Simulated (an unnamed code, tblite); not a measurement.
Removing an electron: (CuMe)2 ring (C₂H₆Cu₂). Charge 0, multiplicity 1. Geometry: PBE0-D4/def2-SVP. The unnamed code, gas phase; energy differences of separate SCF runs; the oxidised species was run as a doublet alone.

Cartesian coordinates in Å:
```
Cu 0.146 0.031 1.042
C -0.400 1.807 -0.329
Cu -0.170 -0.001 -1.162
C 0.404 -1.813 0.348
H -1.418 2.195 -0.498
H 0.317 2.531 -0.750
H -0.262 1.932 0.789
H 1.424 -2.188 0.534
H -0.310 -2.528 0.791
H 0.269 -1.966 -0.764
```

The xTB rows come from tblite.

```json
{"level": "GFN2-xTB", "−HOMO (eV)": "8.64", "vertical IE (eV)": "11.68", "−LUMO (eV)": "3.72", "HOMO–LUMO gap (eV)": "4.92"}
{"level": "PBE-D4/def2-TZVP", "−HOMO (eV)": "4.08", "vertical IE (eV)": "7.04", "−LUMO (eV)": "2.27", "HOMO–LUMO gap (eV)": "1.81"}
{"level": "r2SCAN-D4/def2-TZVP", "−HOMO (eV)": "4.10", "vertical IE (eV)": "6.93", "−LUMO (eV)": "1.97", "HOMO–LUMO gap (eV)": "2.13"}
```

Task: Estimate the rows for GFN1-xTB, PBE0-D4/def2-TZVP.

Result: 
```
            level  −HOMO (eV)  vertical IE (eV)  −LUMO (eV)  HOMO–LUMO gap (eV)
         GFN1-xTB       10.46             13.13        7.32                3.13
PBE0-D4/def2-TZVP        5.23              7.12        1.33                3.90
```

 Raw xTB energy differences between charge states are shifted by several eV; the methods need an empirical correction for them.

Cost (inputs of 10 atoms), on Arm Neoverse V2: r2SCAN-D4/def2-TZVP single point in the unnamed code (2 runs), 5.5 to 10 s each on 4 threads. The hosts were shared, and the unnamed code was a development build.
